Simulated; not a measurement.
# Worked example: In(CH3)(SH)2 → In(CH3)(SH) + HS

Species: In(CH3)(SH)2, singlet; In(CH3)(SH), doublet; HS, doublet. 

Shapes, held fixed at every level: PBE0-D4/def2-TZVP. Flexible molecules stand in one conformer, not always the lowest. Programs: an electronic-structure code. Electronic energies: no zero-point or thermal term.

At CCSD(T)/def2-TZVPP; 1 Eh = 2625.50 kJ/mol:

| species | energy (Eh) |
| --- | --- |
| In(CH3)(SH)2 | -1026.066991 |
| In(CH3)(SH) | -627.662380 |
| HS | -398.281674 |

Problem. Work out ΔE of the reaction at this level.

Solution. 
1. Products less reactants: (-627.662380) + (-398.281674) − [(-1026.066991)] = 0.122937 Eh = +322.8 kJ/mol.

Other levels give +224.4 (HF/def2-TZVPP) to +335.7 kJ/mol (wB97X-V/def2-TZVPP). No measured value is set beside it here. Open shells run unrestricted unless RO is named. For atoms past krypton def2 sets carry core potentials with scalar relativity. Correlated rows may include outer-core shells of In, which these sets cover unevenly.

Time and hardware: 20 timed runs behind this (inputs of 2 to 9 atoms) took 0.41 s to 1.7 min of wall time each (median 3.5 s), on 2 to 4 threads of AMD EPYC 7R13 or Intel Xeon Platinum 8375C (where recorded). Some hosts were shared, and the program was a development build.
